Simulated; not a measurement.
Two isomers of C2H7GeNO: A = `[CH3][Ge]1([OH])[CH2][NH]1`, B = `[CH3][GeH2]/[N]=C\O`.

Computed with an electronic-structure code on PBE0-D4/def2-TZVP structures; ΔE is electronic, products minus reactants. CBS: MP2 limit from def2 TZ/QZ plus the TZ coupled-cluster correction, frozen cores. Functionals use def2-TZVPP. B3LYP here is the variant with VWN-RPA as its local correlation; programs differ in this. For Ge outer-core shells are correlated without core-valence functions, which leaves a few kJ/mol of doubt a bond. Scalar relativity is left out up to krypton. Each species was taken in one conformer, which may not be the lowest.

**Question.** Which is lower in electronic energy at CCSD(T)/CBS, and by how much? (Best estimate.)

**Answer.** Computed: B, by 4.8 kcal/mol.

**Question.** Give E(B) − E(A) in kcal/mol with HF/def2-TZVPP, CCSD/def2-TZVPP, PBE0-D4, MP2/def2-TZVPP, r2SCAN-D4, B3LYP-D4, ωB97M-V. (An estimate is asked.)

**Answer.** Computed: HF/def2-TZVPP -15.1, CCSD/def2-TZVPP -7.2, PBE0-D4 -7.5, MP2/def2-TZVPP -4.2, r2SCAN-D4 -8.3, B3LYP-D4 -10.7, ωB97M-V -7.6. None reverses the order clearly.

Largest T1 diagnostic: 0.013.

From PBE to PBE0 (25 % exact exchange), in def2-TZVPP and without D4, E(B) − E(A) moves by +0.9 kcal/mol. In def2-TZVPP, CCSD(T) changes the Hartree–Fock value by +8.1 kcal/mol (the triples alone add +0.2 kcal/mol) and MP2 changes it by +10.9 kcal/mol.

Wall-clock times of runs on species here (12 atoms): PBE0-D4/def2-TZVPP single point (2 runs), 3.9 to 4.1 s each; r2SCAN-D4/def2-TZVPP single point (2 runs), 6 to 6.5 s each; wB97M-V/def2-TZVPP single point (2 runs), 15 s each; CCSD(T)/def2-TZVPP single point (2 runs), 6.6 to 6.7 min each. They ran on 4 threads of Arm Neoverse V1. The hosts were shared, so the times are rough. The program was a development build.
